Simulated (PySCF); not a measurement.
**Ra(II) with different ligands**

Computed with PySCF 2.14.0, PBE0, def2-SVP on the ligands, density fitting, scalar-relativistic core potentials, no spin-orbit coupling, vacuum. The metal has CRENBL with ECP78. Each complex is relaxed within the symmetry of a template of the same shape. Distances are means of the shortest metal–ligand contacts, charges and spins Mulliken's; removal energies are rigid, with the ligand's formal charge and no counterpoise, so too large; for an anion taken off a cation in vacuum most of it is the attraction of opposite charges, and multiply charged cations can part far more cheaply with an electron moved from ligand to metal. Ligands: NC cyanide bound by N.

```
    complex  point group  M–first ligand (Å)  charge on M (e)  HOMO–LUMO gap (eV)  removal of one first-named ligand (eV)  strongest infrared band, degenerate modes summed (cm⁻¹)  unstable modes (below −25 cm⁻¹)
[Ra(CH3)3]−           C3               2.912             0.99                2.91                                    3.28                                                     2921                                0
```

Question: Order these by the energy to remove one first-named ligand, lowest first.
A. [Ra(SH)3]−
B. [Ra(NH2)3]−
C. [Ra(NC)3]−
D. [Ra(CN)3]−
E. [Ra(OH)3]−

Answer: D (3.34), C (3.43), A (3.56), B (4.10), E (4.35).

Question: What else do they give?

Answer: 
```csv
complex,point group,M–first ligand (Å),charge on M (e),HOMO–LUMO gap (eV),removal of one first-named ligand (eV),"strongest infrared band, degenerate modes summed (cm⁻¹)",unstable modes (below −25 cm⁻¹)
[Ra(NH2)3]−,nearly Cs,2.643,0.65,3.51,4.10,–,not given
[Ra(SH)3]−,C3h,3.066,0.70,4.40,3.56,207,0
[Ra(NC)3]−,D3h,2.688,1.05,5.54,3.43,2184,0
[Ra(OH)3]−,C3v,2.473,0.74,4.36,4.35,250,0
[Ra(CN)3]−,D3h,2.858,1.14,6.07,3.34,234,0
```

Moved off a saddle point of the template and relaxed again: [Ra(NH2)3]−, [Ra(SH)3]−, [Ra(CH3)3]−. One start shape was tried for each, so a minimum needn't be the lowest isomer.

Time and hardware: 23 timed runs behind this (inputs of 7 to 13 atoms) took 0.7 s to 4 min of wall time each (median 17 s), on 2 threads of various AMD EPYC and Arm Neoverse processors. The hosts were shared with other jobs, which can slow a run.
